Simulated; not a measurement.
Calculated with an electronic-structure code (gas phase, PBE0-D4/def2-TZVP geometries, no zero-point term in ΔE). CCSD(T)/CBS adds triple-zeta CCSD(T) − MP2 to the extrapolated MP2 energy (def2 sets, frozen cores). Functionals use def2-TZVPP. HSE06 is defined as in plane-wave codes. Elements past krypton have def2 core potentials. For Br, Sn outer-core shells are correlated without core-valence functions, which leaves a few kJ/mol of doubt a bond. Scalar relativity is left out up to krypton. One conformer a species, not always the lowest.

`[NH2][Al]([F])[Cl]` + `C[O][Sn][Br]` → `[NH2][Al]([Cl])[Br]` + `C[O][Sn][F]`  (redistribution)

```csv
level,ΔE (kJ/mol),difference from CCSD(T)/CBS
PBE-D4,58.7,-4.4
BLYP-D4,63.5,0.4
r2SCAN0-D4,64.0,0.9
HSE06-D4,62.2,-0.9
CAM-B3LYP-D4,61.1,-2.0
PBE0,61.5,-1.6
r2SCAN0,63.9,0.8
CAM-B3LYP,60.6,-2.5
MP2/def2-SVP,65.3,2.2
CCSD(T)/def2-SVP,64.9,1.8
HF/def2-TZVPP,67.6,4.5
CCSD(T)/def2-TZVPP,63.0,-0.1
HF/def2-QZVPP,67.4,4.3
MP2/def2-QZVPP,65.1,2.0
SCS-MP2/def2-QZVPP,63.5,0.4
MP2/CBS(def2),65.2,2.1
CCSD(T)/CBS,63.1,0
```

Largest T1 diagnostic among the species: 0.017.

From BLYP to BHLYP (50 % exact exchange), in def2-TZVPP and without D4, ΔE moves by +4.4 kJ/mol. Leaving LDA and LC-ωPBE aside and taking each functional with its dispersion term where it has one, the values, not all of them listed here, spread over 13.4 kJ/mol, from ωB97X-V to BHLYP-D4. LDA lies +3.3 kJ/mol from PBE without D4.

CCSD(T)/CBS has its own doubt, a few kJ/mol and more with outer-core shells, so smaller differences from it don't rank the levels.

Wall times of runs on species here (6 to 7 atoms): BLYP-D4/def2-TZVPP single point (4 runs), 0.8 to 1.9 s each; CAM-B3LYP-D4/def2-TZVPP single point (4 runs), 1.2 to 3.5 s each; wB97X-V/def2-TZVPP single point (4 runs), 2.6 to 6.5 s each; PBE0-D4/def2-TZVP vibrational analysis (4 runs), 42 s to 2.2 min each. They ran on 2 to 4 threads of AMD EPYC 7R13 or AMD EPYC 9R45 (where recorded). Some hosts were shared with other jobs. The program was a development build.
